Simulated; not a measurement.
Reactions of C₂H₇F₂NOSi (`CN[Si](F)(F)OC`).

Calculated with an electronic-structure code (gas phase, PBE0-D4/def2-TZVP geometries, no zero-point term in ΔE). CCSD(T)/CBS adds triple-zeta CCSD(T) − MP2 to the extrapolated MP2 energy (def2 sets, frozen cores). This one scheme is used for every species, atoms too. Double bonds are as drawn, so ΔE can hold a change between cis and trans. DFT in def2-TZVPP. No spin–orbit coupling; open shells (•) take unrestricted orbitals. Spin–orbit coupling would lower the free atoms: a little for C, F, O, Si. One conformer a species, not always the lowest.

```
                                                                     reaction  PBE0-D4 (kJ/mol)  HF/CBS(def2) (kJ/mol)  CCSD(T)/CBS(def2) (kJ/mol)
                       `CN[Si](F)(F)OC` → `[CH2]` (triplet) + `CO[Si](N)(F)F`               395                    252                         394
                             `CN[Si](F)(F)OC` + H–F → `CN[Si](F)(F)F` + CH₃OH               -34                    -47                         -34
                         `CN[Si](F)(F)OC` + CH₃NH₂ → `CN[Si](F)(F)NC` + CH₃OH                34                     50                          38
              `CN[Si](F)(F)OC` + `N/C=C/C=O` → `CN/C=C/C=O` + `CO[Si](N)(F)F`               -13                    -12                         -14
                        `CN[Si](F)(F)OC` → 2 C• + 2 F• + 7 H• + N• + O• + Si•              5658                   4157                        5698
                `CN[Si](F)(F)OC` + `OB(Cl)Cl` → `COB(Cl)Cl` + `CO[Si](N)(F)F`                12                      7                          10
                            `CN[Si](F)(F)OC` + H₂S → `CO[Si](F)(F)S` + CH₃NH₂                13                     28                          19
                                 `CN[Si](F)(F)OC` + H₂ → `CN[SiH](F)OC` + H–F               133                    148                         138
`CN[Si](F)(F)OC` + `CO[Si](S)(Cl)Cl` → `CO[Si](F)(F)S[Si](Cl)(Cl)OC` + CH₃NH₂                 4                     28                          11
                            `CN[Si](F)(F)OC` + NH₃ → `CO[Si](N)(F)F` + CH₃NH₂                 3                     -3                           3
```

Largest T1 diagnostic: 0.016, for `N/C=C/C=O`.

Wall times of runs on species here (2 to 17 atoms): PBE0-D4/def2-TZVPP single point (19 runs), 0.05 to 14 s each on 2 to 4 threads, plus one NVIDIA H100 GPU for 5 of the runs; CCSD(T)/def2-TZVPP single point (19 runs), 0.1 s to 7.6 min each on 2 to 4 threads, plus one NVIDIA H100 GPU for 6 of the runs; PBE0-D4/def2-TZVP relaxation (19 runs), 0.15 to 94 s each on 2 to 4 threads, plus one NVIDIA H100 GPU for 5 of the runs; PBE0-D4/def2-TZVP vibrational analysis (14 runs), 0.15 s to 4.9 min each on 2 to 4 threads. They ran on various AMD EPYC and Arm Neoverse processors (where recorded). Some hosts and some GPUs were shared, so the times are rough. The program was a development build.
